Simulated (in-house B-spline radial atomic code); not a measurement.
Configurations of Bh, with energies counted from [Rn] 5f14 (6d3/2)4 (6d5/2)1 7s2. Computed with an all-electron radial atomic-structure program (B-spline basis): Dirac-Hartree-Fock, average of each configuration as written, Fermi nucleus of rms radius 5.97332 fm. Energies include first-order Breit, QED and recoil terms.

Occupations are held fixed; configurations that lie above the ionisation limit could autoionise.

```
                                                           configuration  E - E(ref) (eV)  highest orbital  its <r> (bohr)
                                         [Rn] 5f14 (6d3/2)1 (6d5/2)4 7s2           3.9214            6d5/2           2.228
                                        [Rn] 5f14 (6d5/2)5 7s1 (10p3/2)1           13.189           10p3/2           38.03
    [Xe] 4f14 5d10 5f14 6s2 (6p1/2)2 (6p3/2)3 (6d3/2)2 (6d5/2)3 7s2 11s1             46.7           11s1/2           43.71
[Xe] 4f14 5d10 5f14 6s2 (6p1/2)1 (6p3/2)4 (6d3/2)3 (6d5/2)2 (6f7/2)1 7s2           73.974            6f7/2           17.94
```

Q: Order these further configurations by energy, lowest first.
A. [Rn] 5f14 (6d3/2)3 (6d5/2)1 7s2 11s1
B. [Rn] 5f14 (6d3/2)1 (6d5/2)4 7s1 (7g9/2)1
C. [Rn] 5f14 (6d3/2)3 (6d5/2)2 7s2
D. [Xe] 4f14 5d10 5f14 6s2 (6p1/2)1 (6p3/2)4 (6d5/2)5 7s2 9s1
E. [Rn] 5f14 (6d5/2)5 7s2

A: C (1.5099 eV), E (4.8122 eV), A (7.3705 eV), B (12.457 eV), D (75.641 eV).

Timing: 10 timed runs behind this took 2.1 to 9.2 s of wall time each (median 5.4 s), on one thread (processor not recorded).
